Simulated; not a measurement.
`CB([SiH3])Cl` + `C[BH][SbH2]` → `CBB(C)[SiH3]` + `[Cl][SbH2]`  (redistribution)

Calculated with an electronic-structure code (gas phase, PBE0-D4/def2-TZVP geometries, no zero-point term in ΔE). CCSD(T)/CBS is the MP2 limit (def2-TZVPP, def2-QZVPP) plus CCSD(T) − MP2 in def2-TZVPP, frozen cores. DFT in def2-TZVPP. Elements past krypton have def2 core potentials. For Sb outer-core shells are correlated without core-valence functions, which leaves a few kJ/mol of doubt a bond. Each species was taken in one conformer, which may not be the lowest.

`CB([SiH3])Cl`:

```xyz
10

C    -0.297   -1.520    0.376
B    -0.655   -0.067   -0.036
Si    0.694    1.422   -0.302
Cl   -2.337    0.365   -0.316
H     0.421   -1.531    1.203
H     0.238   -1.982   -0.466
H    -1.154   -2.149    0.623
H     0.502    2.072   -1.627
H     2.100    0.937   -0.209
H     0.489    2.454    0.753
```

`C[BH][SbH2]`:

```xyz
9

C     0.036    0.084    1.346
B    -0.418    0.524   -0.070
Sb    0.782    0.186   -1.915
H    -0.644   -0.736    1.625
H    -0.136    0.860    2.100
H     1.054   -0.297    1.434
H    -1.441    1.135   -0.202
H    -0.530   -0.376   -2.843
H     1.298   -1.379   -1.477
```

`CBB(C)[SiH3]`:

Cartesian coordinates in Å:
```
C -2.288 0.475 0.020
B -0.896 0.497 0.738
B 0.466 -0.277 0.299
C 1.056 -1.684 0.630
Si 1.512 0.913 -0.990
H -2.648 1.487 -0.192
H -3.008 0.064 0.741
H -2.349 -0.123 -0.891
H -0.783 1.262 1.669
H 0.632 -2.337 -0.149
H 2.141 -1.776 0.542
H 0.729 -2.101 1.585
H 2.844 1.233 -0.400
H 1.741 0.165 -2.262
H 0.850 2.201 -1.340
```

`[Cl][SbH2]`:

Z-matrix (Å, degrees):
```
Sb
Cl 1 2.356
H 1 1.713 2 94.4
H 1 1.712 2 94.4 3 90.7
```

```json
{"level": "r2SCAN-D4", "ΔE (kJ/mol)": "47.7"}
{"level": "ωB97M-V", "ΔE (kJ/mol)": "52.2"}
{"level": "PBE0", "ΔE (kJ/mol)": "49.8"}
{"level": "MP2/def2-TZVPP", "ΔE (kJ/mol)": "73.4"}
{"level": "CCSD(T)/def2-TZVPP", "ΔE (kJ/mol)": "65.5"}
{"level": "MP2/def2-QZVPP", "ΔE (kJ/mol)": "67.8"}
{"level": "SCS-MP2/def2-QZVPP", "ΔE (kJ/mol)": "60.6"}
{"level": "HF/CBS(def2)", "ΔE (kJ/mol)": "46.3"}
```

Q: What does CCSD(T)/CBS give? (Best estimate.)

A: Computed: +57.9 kJ/mol. The listed levels differ from it by -10.2, -5.7, -8.1, 15.5, 7.6, 9.9, 2.7, -11.6 kJ/mol.

Largest T1 diagnostic among the species: 0.014.

From PBE to PBE0 (25 % exact exchange), in def2-TZVPP and without D4, ΔE moves by +5.2 kJ/mol. In def2-TZVPP, CCSD(T) changes the Hartree–Fock value by +15.0 kJ/mol (the triples alone add +2.6 kJ/mol) and MP2 changes it by +22.9 kJ/mol.

CCSD(T)/CBS has its own doubt, a few kJ/mol and more with outer-core shells, so smaller differences from it don't rank the levels.

Wall-clock times of runs on species here (4 to 15 atoms): PBE0-D4/def2-TZVPP single point (4 runs), 1.1 to 6.5 s each on 2 to 4 threads; B97M-V/def2-TZVPP single point (3 runs), 2.8 to 13 s each on 2 threads; wB97M-V/def2-TZVPP single point (4 runs), 3.8 to 20 s each on 2 to 4 threads; MP2/def2-QZVPP single point (3 runs), 19 to 53 s each on 2 to 4 threads; PBE0-D4/def2-TZVP relaxation (4 runs), 7 s to 4.2 min each on 2 to 4 threads; PBE0-D4/def2-TZVP vibrational analysis (3 runs), 16 s to 7.9 min each on 2 threads. They ran on Arm Neoverse V1 or Arm Neoverse V2 (where recorded). Some hosts were shared, and the program was a development build.
